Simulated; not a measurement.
Reactions of `C=[N][AlH][SiH3]`.

Program: an electronic-structure code. Geometries: PBE0-D4/def2-TZVP. ΔE: electronic, gas phase. CCSD(T)/CBS is the MP2 limit (def2-TZVPP, def2-QZVPP) plus CCSD(T) − MP2 in def2-TZVPP, frozen cores. This one scheme is used for every species, atoms too. Functionals use def2-TZVPP. Open shells (•) are unrestricted, without spin–orbit coupling. Spin–orbit coupling would lower the free atoms: a little for Al, C, Si. For Br, Ge outer-core shells are correlated without core-valence functions, so the limit isn't a true one: a few kJ/mol of doubt a bond, and 10 to 20 or more in all where bonds break to atoms. Scalar relativity is left out up to krypton. Each species was taken in one conformer, which may not be the lowest. Close contacts that the SMILES don't draw, and that count in the energies: Al···S 2.55 Å in `F[CH](S)[AlH][SiH3]`.

```tsv
reaction	MP2/CBS(def2) (kJ/mol)	r2SCAN-D4 (kJ/mol)	CCSD(T)/CBS(def2) (kJ/mol)
`C=[N][AlH][SiH3]` + `NBF` → `C=[N][AlH][NH2]` + `FB[SiH3]`	83	94	85
`C=[N][AlH][SiH3]` + `[SiH3][GeH3]` → `[SiH3][SiH2][GeH3]` + `C=[N][AlH2]`	-2	2	1
`C=[N][AlH][SiH3]` + `CB1CN1` → `CB1CN1[SiH3]` + `C=[N][AlH2]`	-74	-57	-64
`C=[N][AlH][SiH3]` → Al• + C• + 6 H• + N• + Si•	3238	3231	3229
`C=[N][AlH][SiH3]` + `OB1N[SiH2]1` → `[SiH3]OB1N[SiH2]1` + `C=[N][AlH2]`	-97	-80	-88
`C=[N][AlH][SiH3]` → `[SiH3][N]1[CH2][AlH]1`	0	26	22
`C=[N][AlH][SiH3]` + PH₃ → `[SiH3][AlH][PH2]` + `C=N`	33	36	30
`C=[N][AlH][SiH3]` + `CC(F)S` → `F[CH](S)[AlH][SiH3]` + `C=NC`	114	107	111
`C=[N][AlH][SiH3]` + `[SiH3]Br` → `C=[N][AlH][SiH2]Br` + SiH₄	-4	-2	-3
`C=[N][AlH][SiH3]` → `[SiH3][CH]1[NH][AlH]1`	66	88	85
```

Largest T1 diagnostic: 0.018, for Al•.

Wall times of runs on species here (4 to 13 atoms): PBE0-D4/def2-TZVPP single point (22 runs), 0.45 to 7 s each; MP2/def2-QZVPP single point (17 runs), 5.5 to 46 s each; PBE0-D4/def2-TZVP relaxation (22 runs), 2 s to 3.9 min each; PBE0-D4/def2-TZVP vibrational analysis (20 runs), 8.5 s to 4.3 min each. They ran on 2 to 4 threads of various AMD EPYC, Arm Neoverse and Intel Xeon processors (where recorded). Some hosts were shared, so the times are rough. The program was a development build.
